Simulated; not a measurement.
## One elementary step

Start structure (C3H9Cl4FSiSn, singlet), relaxed at PBE0-D4/def2-TZVP:

| atom | x (Å) | y (Å) | z (Å) |
| --- | --- | --- | --- |
| Si1 | -0.0208 | -0.3967 | -0.8121 |
| F2 | 0.3698 | 0.8008 | 0.2197 |
| C3 | 0.8806 | -1.9154 | -0.2378 |
| C4 | 0.5469 | 0.1663 | -2.4891 |
| C5 | -1.8646 | -0.6007 | -0.7251 |
| Sn6 | 0.3327 | 1.9202 | 2.9261 |
| Cl7 | -1.8703 | 1.6912 | 2.3384 |
| Cl8 | 0.3166 | 2.8137 | 5.0463 |
| Cl9 | 1.4679 | 3.4180 | 1.6250 |
| Cl10 | 1.3928 | -0.1023 | 3.1221 |
| H11 | 0.5600 | -2.2073 | 0.7648 |
| H12 | 0.6881 | -2.7546 | -0.9121 |
| H13 | 1.9596 | -1.7452 | -0.2111 |
| H14 | 0.3207 | -0.5878 | -3.2480 |
| H15 | 1.6255 | 0.3405 | -2.4998 |
| H16 | 0.0506 | 1.0952 | -2.7799 |
| H17 | -2.1819 | -0.8883 | 0.2798 |
| H18 | -2.3759 | 0.3287 | -0.9871 |
| H19 | -2.1981 | -1.3767 | -1.4199 |

The step: SnCl₄ ([Cl][Sn]([Cl])([Cl])[Cl]) + C₃H₉FSi (C[Si](C)(C)F) → SnCl₃F ([F][Sn]([Cl])([Cl])[Cl]) + C₃H₉ClSi (C[Si](C)(C)Cl); bonds formed: Si1–Cl7, F2–Sn6; bonds broken: Si1–F2, Sn6–Cl7. Computed with an electronic-structure code (basis: def2-TZVPP and def2-QZVPP); correlated methods freeze the cores. Filled d shells of the heavier atoms are correlated. Core potentials replace the inner electrons of the atoms past krypton. The def2 sets are not built for correlating such inner shells, so the correlated values are less sure here. Extrapolation: Hartree–Fock as exp(−7.88 √X), correlation as X^−2.97. Energies below are by CCSD(T) at an estimated basis limit (MP2 extrapolated from triple and quadruple zeta, plus CCSD(T) − MP2 in triple zeta).

(1) What are the electronic barrier and the energy of the step, from the start structure to the end structure? (To be estimated.)

No T1 diagnostic of these runs exceeds 0.012.

Answers

(1) Computed: Barrier 33.06 kcal/mol; step energy 16.90 kcal/mol (uphill); reverse barrier, their difference, 16.17 kcal/mol. Barrier and step energy count from the start structure, the reverse barrier from the end structure.

The saddle point: One imaginary mode of 150i cm⁻¹.
```
   pair  start (Å)  saddle (Å)  end (Å)
Si1–Cl7       4.21        2.42     2.10
 F2–Sn6       2.93        2.07     1.90
 Si1–F2       1.63        2.03     3.52
Sn6–Cl7       2.29        2.45     3.47
```

Zero-point energy (harmonic, PBE0-D4): ZPE is 74.55 kcal/mol at the start and 74.69 kcal/mol at the saddle, so the barrier goes from 33.06 to 33.20 kcal/mol.

Ligand swaps between two centres remove the fluorinated layer in thermal atomic layer etching, and scramble precursors in the gas phase.

Labels in which every atom is bracketed show which atoms are joined, not bond orders.

For scale, one of the runs: CCSD(T)/def2-TZVPP, 510 basis functions, launched by `dft run in.yaml --threads 11 --pin off --events-out ev --progress --plain --max-ram 120832MiB --backend cuda --devices 0, --max-vram 75GiB`. The run took 52 s on 11 CPU threads of an AMD EPYC 7R13 and one NVIDIA H100 (shared host), with 1.4 GiB of host memory at its peak.
